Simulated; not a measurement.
Gas-phase electronic energies from the program, PBE0-D4/def2-TZVP geometries. CBS: MP2 limit from def2 TZ/QZ plus the TZ coupled-cluster correction, frozen cores. Double bonds are as drawn, so ΔE can hold a change between cis and trans. Functionals use def2-TZVPP. For Ga, Ge outer-core shells are correlated without core-valence functions, which leaves a few kJ/mol of doubt a bond. Scalar relativity is left out up to krypton. One conformer a species, not always the lowest.

Consider the formal exchange of groups at a Ge–C bond: `F/C=[CH]\[GeH2][F]` + `[CH3][GaH][NH2]` → `[CH3][GaH][GeH2][F]` + `N/C=C\F`.

CCSD(T)/CBS gives +18.5 kcal/mol.

Another level gave +18.9 kcal/mol. Which?
A. PBE/def2-TZVPP
B. r2SCAN-D4/def2-TZVPP
C. ωB97M-V/def2-TZVPP
D. CCSD(T)/def2-TZVPP

D. CCSD(T)/def2-TZVPP 18.9, PBE 10.9, ωB97M-V 16.0, r2SCAN-D4 14.7 kcal/mol.

Largest T1 diagnostic among the species: 0.013.

From PBE to PBE0 (25 % exact exchange), in def2-TZVPP and without D4, ΔE moves by +1.3 kcal/mol. In def2-TZVPP, CCSD(T) changes the Hartree–Fock value by +1.8 kcal/mol (the triples alone add +0.3 kcal/mol) and MP2 changes it by +3.8 kcal/mol.

CCSD(T)/CBS has its own doubt, a few kJ/mol and more with outer-core shells, so smaller differences from it don't rank the levels.

Wall times of runs on species here (8 to 10 atoms): PBE0-D4/def2-TZVPP single point (4 runs), 2 to 3.4 s each; CCSD(T)/def2-TZVPP single point (4 runs), 40 s to 3.1 min each. They ran on 2 to 4 threads of Arm Neoverse V1 or Arm Neoverse V2 (where recorded). Some hosts were shared with other jobs. The program was a development build.
